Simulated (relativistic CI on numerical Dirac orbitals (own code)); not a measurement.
Calculated at this level of theory: Dirac-Coulomb-Breit CI, orbitals from a KLI potential per configuration, model QED, unscaled Slater integrals (own radial code, finite nucleus).

The strongest absorption lines from the ground level of an ion, among the configurations computed and to levels below about 229 eV (vacuum wavelength in Å, gf): 56.169 (0.15), 64.590 (1.8), 65.951 (1.1), 67.331 (0.86), 67.750 (0.39), 68.521 (0.38), 71.098 (0.13), 72.359 (0.11).

**Question.** Which ion is it?
A. Sg32+
B. Mt35+
C. Fm26+
D. Cn38+

**Answer.** A. Sg32+ has 74 electrons and the ground level 5s2 5p6 5d6 3F_4; the strongest line goes to 5s2 5p6 5d5 5f 3G°_5. The pattern of lines fixes the number of electrons, and along that sequence the line energies rise steadily with the charge (about as its square where n changes within one kind of shell, about linearly where n is kept but much faster in heavy ions where fine structure, which grows about as Z⁴, sets the gap, and irregularly where shells cross), which fixes Z. Configurations outside the model, such as inner-shell arrays, can give stronger lines. At this charge energies of transitions that change n are usually good to better than 1 %, and those within a shell (Δn = 0) to a few per cent. Terms inside the open d or f shell come out 10 to 20 % too wide with unscaled integrals.

LS names give the leading component of a level, which can be under half, so a name can repeat, a term be missing and a line seem to break the LS rules.

Timing: the run behind this needed 2.5 s on one thread (processor not recorded).
